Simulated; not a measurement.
`C[SiH2][SiH2]C=N` + `CC(O)O` → `C[SiH2]C=N` + `C[SiH2]C(O)O`  (formal exchange of groups at the Si–Si bond)

Calculated with an electronic-structure code (gas phase, PBE0-D4/def2-TZVP geometries, no zero-point term in ΔE). CCSD(T)/CBS adds triple-zeta CCSD(T) − MP2 to the extrapolated MP2 energy (def2 sets, frozen cores). DFT in def2-TZVPP. B3LYP here is the variant with VWN-RPA as its local correlation; programs differ in this. One conformer a species, not always the lowest.

`C[SiH2][SiH2]C=N`:

Z-matrix (Å, degrees):
```
C
Si 1 1.873
H 1 1.092 2 110.9
H 1 1.091 2 109.3 3 -119.7
H 1 1.092 2 110.7 3 120.2
Si 2 2.340 1 111.7 3 59.9
H 2 1.489 1 111.2 3 -179.2
H 2 1.493 1 110.6 3 -60.2
C 6 1.896 2 108.5 1 59.0
H 6 1.493 2 112.8 1 -60.2
H 6 1.492 2 113.0 1 178.9
N 9 1.271 6 118.5 2 -4.5
H 9 1.101 6 119.8 2 175.5
H 12 1.023 9 111.8 6 -180.0
```

`CC(O)O`:

```xyz
10

C    -0.920   -0.506    0.355
C     0.383   -0.100   -0.287
O     1.289    0.171    0.749
O     0.246    0.999   -1.146
H    -1.665   -0.717   -0.412
H    -0.782   -1.393    0.975
H    -1.285    0.302    0.996
H     0.764   -0.900   -0.934
H     2.122    0.429    0.344
H    -0.152    1.716   -0.641
```

`C[SiH2]C=N`:

```xyz
11

C     0.650    0.066   -1.547
Si    0.620   -0.105    0.314
C    -1.038    0.469    1.023
N    -1.852   -0.240    1.694
H     1.611   -0.263   -1.950
H    -0.138   -0.535   -2.006
H     0.501    1.107   -1.843
H     1.712    0.709    0.916
H     0.780   -1.525    0.735
H    -1.354    1.506    0.845
H    -1.491   -1.189    1.820
```

`C[SiH2]C(O)O`:

Cartesian coordinates in Å:
```
C -0.266 1.441 1.321
Si -0.456 0.710 -0.386
C 0.601 -0.876 -0.516
O 0.564 -1.322 -1.845
O 0.154 -1.868 0.386
H -0.931 2.296 1.459
H -0.503 0.694 2.082
H 0.759 1.782 1.487
H -0.062 1.686 -1.436
H -1.866 0.281 -0.618
H 1.634 -0.681 -0.197
H 1.140 -2.091 -1.921
H -0.769 -2.052 0.184
```

```tsv
level	ΔE (kJ/mol)	difference from CCSD(T)/CBS
PBE-D4	15.4	4.3
r2SCAN-D4	11.2	0.1
PBE0-D4	17.9	6.8
B3LYP-D4	9.8	-1.3
ωB97X-V	12.5	1.4
ωB97M-V	5.1	-6.0
B2PLYP	7.5	-3.6
PBE	13.7	2.6
r2SCAN	10.6	-0.5
PBE0	16.2	5.1
B3LYP	7.0	-4.1
HF/def2-TZVPP	12.8	1.7
MP2/def2-TZVPP	8.2	-2.9
SCS-MP2/def2-TZVPP	8.3	-2.8
CCSD/def2-TZVPP	13.1	2.0
CCSD(T)/def2-TZVPP	13.1	2.0
HF/def2-QZVPP	11.7	0.6
MP2/def2-QZVPP	6.6	-4.5
SCS-MP2/def2-QZVPP	6.7	-4.4
HF/CBS(def2)	11.5	0.4
MP2/CBS(def2)	6.2	-4.9
CCSD/CBS(def2)	11.1	0.0
CCSD(T)/CBS	11.1	0
```

Largest T1 diagnostic among the species: 0.013.

CCSD(T)/CBS has its own doubt, a few kJ/mol and more with outer-core shells, so smaller differences from it don't rank the levels.

Wall times of runs on species here (10 to 14 atoms): PBE-D4/def2-TZVPP single point (4 runs), 1.9 to 3.5 s each; B3LYP-D4/def2-TZVPP single point (4 runs), 3.9 to 9 s each; wB97X-V/def2-TZVPP single point (4 runs), 6 to 12 s each; wB97M-V/def2-TZVPP single point (4 runs), 8 to 18 s each; MP2/def2-QZVPP single point (4 runs), 21 to 53 s each; CCSD(T)/def2-TZVPP single point (4 runs), 1.7 to 15 min each. They ran on 2 to 4 threads of Arm Neoverse V1 or Intel Xeon Platinum 8488C. The hosts were shared, so the times are rough. The program was a development build.
